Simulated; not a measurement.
Reactions of BrF$_{3}$Sn (`[F][Sn]([F])([F])[Br]`).

Calculated with an electronic-structure code (gas phase, PBE0-D4/def2-TZVP geometries, no zero-point term in ΔE). CCSD(T)/CBS adds triple-zeta CCSD(T) − MP2 to the extrapolated MP2 energy (def2 sets, frozen cores). This one scheme is used for every species. Functionals use def2-TZVPP. Elements past krypton have def2 core potentials. For Br, Sn outer-core shells are correlated without core-valence functions, which leaves a few kJ/mol of doubt a bond. Scalar relativity is left out up to krypton. Each species was taken in one conformer, which may not be the lowest.

```tsv
reaction	CCSD(T)/CBS(def2) (eV)
`[F][Sn]([F])([F])[Br]` + H–F → `[F][Sn]([F])([F])[F]` + HBr	?
`[F][Sn]([F])([F])[Br]` + `N=C=O` → `O=C=[N][Sn]([F])([F])[F]` + HBr	0.62
`[F][Sn]([F])([F])[Br]` + CH₃OH → `C[O][Sn]([F])([F])[F]` + HBr	0.78
`[F][Sn]([F])([F])[Br]` + NH₃ → `[NH2][Sn]([F])([F])[F]` + HBr	0.86
```

Task: Fill in the missing values. (An estimate is asked.)

Result: The calculation gave: `[F][Sn]([F])([F])[Br]` + H–F → `[F][Sn]([F])([F])[F]` + HBr: +0.67 eV.

Largest T1 diagnostic: 0.018, for `N=C=O`.

Wall-clock times of runs on species here (2 to 9 atoms): PBE0-D4/def2-TZVPP single point (10 runs), 0.15 to 3.2 s each; CCSD(T)/def2-TZVPP single point (10 runs), 0.25 s to 5.9 min each. They ran on 2 to 4 threads of various AMD EPYC and Arm Neoverse processors (where recorded). Some hosts were shared, and the program was a development build.
